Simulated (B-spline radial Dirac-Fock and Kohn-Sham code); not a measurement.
**The M5 (3d5/2) hole of protactinium ions: width and yield against charge**

The computed values come from a radial finite-basis atomic code: independent-particle radiative and Coulomb Auger rates from relativistic LDA hole-state orbitals, with Dirac-Fock energies. Tabulated ground configurations, configuration averages; single configurations, so decays that open only by mixing (as 1s 2s² with 1s 2p² in Be-like ions) are missing and such tiny yields are far too low.

```tsv
ion	configuration	radiative (eV)	non-radiative (eV)	yield
Pa	[Rn] 5f2 6d1 7s2	0.154	3.43	0.0430
Pa⁺	[Rn] 5f2 7s2	0.154	3.43	0.0430
Pa²⁺	[Rn] 5f2 6d1	0.154	3.44	0.0430
Pa³⁺	[Rn] 5f2	0.155	3.44	0.0430
Pa⁴⁺	[Rn] 5f1	0.154	3.43	0.0429
Pa⁵⁺	[Xe] 4f14 5d10 6s2 6p6	0.153	3.42	0.0428
Pa⁶⁺	[Xe] 4f14 5d10 6s2 6p5	0.153	3.42	0.0428
Pa⁷⁺	[Xe] 4f14 5d10 6s2 6p4	0.153	3.43	0.0428
```
